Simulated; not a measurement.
Correlation energies from several functionals, in hartree. Species: Cn [Rn] 5f14 6d10 7s2; Cm+ [Rn] 5f7 7s2. Method: non-relativistic Kohn-Sham, exchange-only PBE, spin-polarised, spherical densities, point nucleus; computed with a radial shooting solver on a logarithmic mesh with Libxc functionals. Every spin shell is full or empty, so the densities are truly spherical. Functionals are evaluated on that one density, not self-consistently.

| functional | Cn | Cm+ |
|---|---|---|
| PW92 | -12.201 | -10.088 |
| Wigner | -6.0855 | -5.0557 |
| PBEsol | -8.2388 | -6.7072 |
| PW91 | -7.9212 | -6.4375 |
| OP (B88) | -6.1719 | -5.0935 |
| TPSS | -7.4120 | -6.0069 |
| revTPSS | -7.4641 | -6.0544 |
| Tao-Mo | -7.2883 | -5.8933 |

Of two timed runs behind this, the shorter took 0.49 s of wall time and the longer 0.52 s, on one thread (processor not recorded).
